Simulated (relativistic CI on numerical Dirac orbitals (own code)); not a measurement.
Line list: Forbidden lines, Mt⁶⁸⁺

Calculated at this level of theory: Dirac-Coulomb-Breit CI, orbitals from a KLI potential per configuration, QED by a radiative potential, unscaled Slater integrals (own radial code, finite nucleus).

Configurations in the expansion (outside the closed core [Ar] 3d10): 4s2 4p6 4d5, 4s2 4p6 4d4 4f, 4s2 4p5 4d6, 4s2 4p5 4d5 4f, 4s 4p6 4d6, 4s 4p6 4d5 4f, 4s2 4p6 4d3 4f 5s, 4s2 4p6 4d4 5s, 4s2 4p6 4d4 5p, 4s2 4p6 4d4 5d, 4s2 4p5 4d5 5s, 4s2 4p6 4d4 5f, 4s2 4p6 4d3 5s 5p, 4s2 4p6 4d4 5g, 4s 4p6 4d4 4f 5s, 4p6 4d6 4f, 4s2 4p6 4d4 6s, 4p6 4d7, 4p5 4d8, 4p5 4d7 4f, 4s2 4p6 4d3 5s2, 4s2 4p6 4d2 4f 5s2, 4s2 4p5 4d3 4f 5s2, 4s 4p6 4d3 4f 5s2. Double excitations out of closed p, d and f shells are left out; levels of such configurations are missing from the list, as are those of other unlisted configurations, and high levels can miss mixing partners. These lack a partner that the ground configuration has and come out too high: 4s2 4p5 4d5 5s.

```csv
λ vac (nm),Lower,Upper,Type,A (s⁻¹),log gf
8.4107,4s2 4p6 4d5 6S_5/2 [2],4s2 4p6 4d5 4P_3/2 [18],M1,1.17e+07,-4.30
8.4334,4s2 4p6 4d5 4G_7/2 [3],4s2 4p6 4d5 4F_5/2 [22],M1,9.31e+06,-4.23
8.6175,4s2 4p6 4d5 4G_11/2 [13],4s2 4p6 4d5 2H_11/2 [32],M1,2.15e+07,-3.54
8.6667,4s2 4p6 4d5 4D_7/2 [12],4s2 4p6 4d5 2F_7/2 [31],M1,1.35e+07,-3.92
8.6775,4s2 4p6 4d5 2H_11/2 [4],4s2 4p6 4d5 2H_9/2 [19],M1,5.52e+06,-4.21
8.6959,4s2 4p6 4d5 6S_5/2 [11],4s2 4p6 4d5 4P_5/2 [29],M1,5.40e+07,-3.44
8.7695,4s2 4p6 4d5 4G_9/2 [14],4s2 4p6 4d5 2F_7/2 [31],M1,1.61e+07,-3.83
8.8527,4s2 4p6 4d5 6S_5/2 [2],4s2 4p6 4d5 4D_7/2 [12],M1,7.83e+06,-4.13
8.8854,4s2 4p6 4d5 4G_7/2 [3],4s2 4p6 4d5 2F_5/2 [17],M1,9.80e+06,-4.16
8.9362,4s2 4p6 4d5 2G_9/2 [6],4s2 4p6 4d5 2H_9/2 [19],M1,1.71e+07,-3.69
8.9872,4s2 4p6 4d5 4D_3/2 [5],4s2 4p6 4d5 4P_3/2 [18],M1,2.40e+07,-3.93
9.1073,4s2 4p6 4d5 2D_5/2 [1],4s2 4p6 4d5 4D_3/2 [5],M1,2.57e+07,-3.89
9.1572,4s2 4p6 4d5 2H_11/2 [4],4s2 4p6 4d5 2I_13/2 [15],M1,4.05e+06,-4.15
9.2263,4s2 4p6 4d5 2D_5/2 [1],4s2 4p6 4d5 4G_7/2 [3],M1,1.28e+07,-3.89
9.2506,4s2 4p6 4d5 4G_7/2 [3],4s2 4p6 4d5 4G_9/2 [14],M1,1.10e+07,-3.85
9.2805,4s2 4p6 4d5 6S_5/2 [2],4s2 4p6 4d5 6S_5/2 [11],M1,4.80e+07,-3.43
9.3178,4s2 4p6 4d5 2H_11/2 [4],4s2 4p6 4d5 4G_9/2 [14],M1,7.04e+06,-4.04
9.3679,4s2 4p6 4d5 4G_7/2 [3],4s2 4p6 4d5 4D_7/2 [12],M1,1.13e+07,-3.92
9.4200,4s2 4p6 4d5 2H_11/2 [4],4s2 4p6 4d5 4G_11/2 [13],M1,1.81e+07,-3.54
9.7872,4s2 4p6 4d5 2D_5/2 [1],4s2 4p6 4d5 6S_5/2 [2],M1,2.98e+07,-3.59
```

Terms are leading LS components. Brackets give the number of a level in order of energy, since labels repeat. The list gives strong lines, with weight on those to low levels, among the lowest 400 of 10805 levels, so that lines to higher ones, which can be the strongest, are missing. Levels whose partners in the same complex of configurations lie outside the list can be far off, and so can their lines. Rates are taken at the computed energies, electric ones in the length gauge.

At this charge energies of transitions that change n are usually good to better than 1 %, and those within a shell (Δn = 0) to a few per cent.

LS names give the leading component of a level, which can be under half, so a name can repeat, a term be missing and a line seem to break the LS rules.

Run time: the run behind this took 9.4 s of wall time on one thread of Intel Xeon 6975P-C (Granite Rapids). The host was shared with other jobs.
